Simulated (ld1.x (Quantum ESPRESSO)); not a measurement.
americium: excitation energies, all-electron against RRKJ

| Property | Result |
| --- | --- |
| Element | Am (Z = 95) |
| Generator | ld1.x (Quantum ESPRESSO) 7.5 |
| Type | norm-conserving RRKJ (Kleinman–Bylander form) |
| Functional | LDA (PZ) |
| Relativity | scalar-relativistic |
| Frozen core | [Xe] 4f14 5d10 5f6 |
| Valence charge | 11 |
| Reference configuration | 6s2 6p6 6d1 7s0 7p0 (charge +2) |
| Partial waves | 6p (bound): rc 2.05 bohr; 6d (bound): rc 2.90 bohr; 6s (bound): rc 1.95 bohr |
| Local potential | the s channel |
| Core correction | none |
| rho0 | 0.001 |

Energies are relative to the spin-unpolarised reference configuration 6s2 6p6 6d1 7s0 7p0; without spin polarisation the order of configurations can differ from experiment.

| valence configuration | charge | ΔE all-electron (eV) | error AE − PS (meV) |
| --- | --- | --- | --- |
| 6s2 6p6 6d1 7s2 7p0 | 0 | -20.227 | +1394 |
| 6s2 6p6 6d1 7s1 7p0 | +1 | -12.954 | +883 |
| 6s2 6p6 6d0 7s0 7p0 | +3 | 18.883 | -29 |
| 6s2 6p6 6d1.5 7s1.5 7p0 | 0 | -19.028 | +1012 |
| 6s2 6p5 6d1 7s2 7p0 | +1 | 9.875 | +2253 |
| 6s2 6p6 6d2 7s0 7p0 | +1 | -10.934 | -9.1 |

(1) What are ΔE and the potential's error for 6s2 6p6 6d2 7s1 7p0?

Levels in the configuration 6s2 6p5 6d1 7s2 7p0:

```csv
level,all-electron (eV),pseudo (eV)
6s,-64.395,-63.434
6p,-35.098,-34.250
6d,-9.998,-9.487
7s,-11.209,-11.964
```

Results:

(1) ΔE = -17.793 eV all-electron; the error (AE − PS) is +652 meV.

Time and hardware: the run behind this took 2.6 s of wall time on one thread (processor not recorded).
